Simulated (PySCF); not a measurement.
Field gradients from PBE0/pcSseg-1 densities (PySCF, non-relativistic) at GFN2-xTB geometries, isolated species, one conformer each; χzz is the principal value of largest magnitude, with Q(14N) = 0.02044 b, Q(17O) = −0.0256 b. Where η is near 1, a small change in the tensor can flip the sign of χzz. GFN2-xTB bond lengths can be off by several hundredths of an ångström, more for odd bonds, and the gradients follow them. With so small a basis the couplings can be 20 % off.

Task: These 14N couplings (χzz in MHz, η) are listed in rising order: (-6.880, 0.39); (-5.042, 0.44); (-4.671, 0.11); (-3.887, 0.09); (-3.723, 0.35); (-1.715, 0.60). Assign them to: N4 (pyridine-type nitrogen) in `[CH:1]#[C:2][c:3]1[n:4][n:5]([CH:6]=[CH2:7])[n:8][c:9]1[CH3:10]`; the nitrile nitrogen of `CC1=C(C#N)CO[C@@H]1CF`; N5 (pyrrole-type nitrogen) in `[CH3:1][c:2]1[n:3][n:4][n:5]2[cH:6][cH:7][cH:8][cH:9][c:10]12`; N4 (hydrazine nitrogen) in `[CH3:1][CH2:2][CH2:3][NH:4][N:5]([CH3:6])[CH:7]1[CH2:8][CH2:9]1`; N4 (pyrrole-type nitrogen) in `[CH:1]#[C:2][CH2:3][n:4]1[n:5][cH:6][c:7]([CH:8]=[CH2:9])[n:10]1`; the amide nitrogen of `C=C(F)C(=C)/C=C/NC=O`.

Result: -6.880 MHz, η 0.39: N4 (hydrazine nitrogen) in `[CH3:1][CH2:2][CH2:3][NH:4][N:5]([CH3:6])[CH:7]1[CH2:8][CH2:9]1`; -5.042 MHz, η 0.44: N4 (pyridine-type nitrogen) in `[CH:1]#[C:2][c:3]1[n:4][n:5]([CH:6]=[CH2:7])[n:8][c:9]1[CH3:10]`; -4.671 MHz, η 0.11: the nitrile nitrogen of `CC1=C(C#N)CO[C@@H]1CF`; -3.887 MHz, η 0.09: the amide nitrogen of `C=C(F)C(=C)/C=C/NC=O`; -3.723 MHz, η 0.35: N4 (pyrrole-type nitrogen) in `[CH:1]#[C:2][CH2:3][n:4]1[n:5][cH:6][c:7]([CH:8]=[CH2:9])[n:10]1`; -1.715 MHz, η 0.60: N5 (pyrrole-type nitrogen) in `[CH3:1][c:2]1[n:3][n:4][n:5]2[cH:6][cH:7][cH:8][cH:9][c:10]12`.

Task: These 17O couplings (χzz in MHz, η) are listed in rising order: (-10.06, 0.44); (-7.941, 0.03); (9.392, 0.39); (12.63, 0.97). Assign them to: O8 (acid hydroxyl oxygen) in `[CH3:1][c:2]1[cH:3][nH:4][c:5]([C:6](=[O:7])[OH:8])[n:9]1`; O6 (furan-type oxygen) in `[O:1]=[C:2]([O-:3])[c:4]1[cH:5][o:6][cH:7][n:8]1`; O7 (carbonyl oxygen) in `[CH3:1][O:2][C@@H:3]1[CH2:4][C@:5]1([C:6](=[O:7])[Cl:8])[C:9]([F:10])([F:11])[F:12]`; the cyclic ether oxygen of `CC1=C(C#N)CO[C@@H]1CF`.

Result: -10.06 MHz, η 0.44: O8 (acid hydroxyl oxygen) in `[CH3:1][c:2]1[cH:3][nH:4][c:5]([C:6](=[O:7])[OH:8])[n:9]1`; -7.941 MHz, η 0.03: O6 (furan-type oxygen) in `[O:1]=[C:2]([O-:3])[c:4]1[cH:5][o:6][cH:7][n:8]1`; 9.392 MHz, η 0.39: O7 (carbonyl oxygen) in `[CH3:1][O:2][C@@H:3]1[CH2:4][C@:5]1([C:6](=[O:7])[Cl:8])[C:9]([F:10])([F:11])[F:12]`; 12.63 MHz, η 0.97: the cyclic ether oxygen of `CC1=C(C#N)CO[C@@H]1CF`.

All sites together:

```
nucleus                                                                                                         site  Vzz (au)     η  χzz (MHz)
    14N               N4 (pyridine-type nitrogen) in [CH:1]#[C:2][c:3]1[n:4][n:5]([CH:6]=[CH2:7])[n:8][c:9]1[CH3:10]    -1.050  0.44     -5.042
    14N                                                                the nitrile nitrogen of CC1=C(C#N)CO[C@@H]1CF    -0.973  0.11     -4.671
    14N                  N5 (pyrrole-type nitrogen) in [CH3:1][c:2]1[n:3][n:4][n:5]2[cH:6][cH:7][cH:8][cH:9][c:10]12    -0.357  0.60     -1.715
    14N                   N4 (hydrazine nitrogen) in [CH3:1][CH2:2][CH2:3][NH:4][N:5]([CH3:6])[CH:7]1[CH2:8][CH2:9]1    -1.433  0.39     -6.880
    14N               N4 (pyrrole-type nitrogen) in [CH:1]#[C:2][CH2:3][n:4]1[n:5][cH:6][c:7]([CH:8]=[CH2:9])[n:10]1    -0.775  0.35     -3.723
    14N                                                                   the amide nitrogen of C=C(F)C(=C)/C=C/NC=O    -0.809  0.09     -3.887
    17O                       O8 (acid hydroxyl oxygen) in [CH3:1][c:2]1[cH:3][nH:4][c:5]([C:6](=[O:7])[OH:8])[n:9]1     1.673  0.44     -10.06
    17O                                   O6 (furan-type oxygen) in [O:1]=[C:2]([O-:3])[c:4]1[cH:5][o:6][cH:7][n:8]1     1.320  0.03     -7.941
    17O  O7 (carbonyl oxygen) in [CH3:1][O:2][C@@H:3]1[CH2:4][C@:5]1([C:6](=[O:7])[Cl:8])[C:9]([F:10])([F:11])[F:12]    -1.561  0.39      9.392
    17O                                                             the cyclic ether oxygen of CC1=C(C#N)CO[C@@H]1CF    -2.100  0.97      12.63
```

Cost: 9 timed runs behind this (PBE0/pcSseg-1 NMR shielding; inputs of 10 to 25 atoms) took 11 s to 2.3 min of wall time each (median 47 s), on one thread of Arm Neoverse V2 or Intel Xeon 6975P-C (where recorded). Some hosts were shared with other jobs, which can slow a run.
